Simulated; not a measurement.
Reactions of C$_{2}$H$_{5}$NSe, SMILES `C=NC[SeH]`.

Isolated molecules relaxed with PBE0-D4/def2-TZVP; ΔE leaves out vibrations. CBS: MP2 limit from def2 TZ/QZ plus the TZ coupled-cluster correction, frozen cores. This one scheme is used for every species. Functionals use def2-TZVPP. For Se outer-core shells are correlated without core-valence functions, which leaves a few kJ/mol of doubt a bond. Scalar relativity is left out up to krypton. One conformer a species, not always the lowest.

```csv
reaction,CCSD(T)/CBS(def2) (kJ/mol)
`C=NC[SeH]` + `[F][AlH][F]` → `[F][Al]([F])[SeH]` + `C=NC`,-160
`C=NC[SeH]` + H₂ → `C[SeH]` + `C=N`,?
`C=NC[SeH]` + `O[SiH](O)O` → `O[Si](O)(O)[SeH]` + `C=NC`,-109
`C=NC[SeH]` + `N=COCF` → `N=COC[SeH]` + `C=NCF`,-7
`C=NC[SeH]` + `NBF` → `NB(F)[SeH]` + `C=NC`,?
`C=NC[SeH]` + NH₃ → `NC[SeH]` + `C=N`,?
`C=NC[SeH]` + `F[SiH2]O[SiH3]` → `F[SiH]([SeH])O[SiH3]` + `C=NC`,-112
`C=NC[SeH]` + CH₃NH₂ → `C=NCNC` + H₂Se,0
`C=NC[SeH]` + PH₃ → `P[SeH]` + `C=NC`,-60
```

(1) Fill in the missing values. (Estimate.)

Largest T1 diagnostic: 0.013, for `N=COCF`.

## Answers

(1) Computed: `C=NC[SeH]` + H₂ → `C[SeH]` + `C=N`: -72.0 kJ/mol; `C=NC[SeH]` + `NBF` → `NB(F)[SeH]` + `C=NC`: -92.0 kJ/mol; `C=NC[SeH]` + NH₃ → `NC[SeH]` + `C=N`: +28.6 kJ/mol.

Wall-clock times of runs on species here (2 to 13 atoms): PBE0-D4/def2-TZVPP single point (23 runs), 0.05 to 4.2 s each; PBE0-D4/def2-TZVP vibrational analysis (21 runs), 0.15 s to 2.5 min each. They ran on 2 to 4 threads of various AMD EPYC, Arm Neoverse and Intel Xeon processors (where recorded). Some hosts were shared, and the program was a development build.
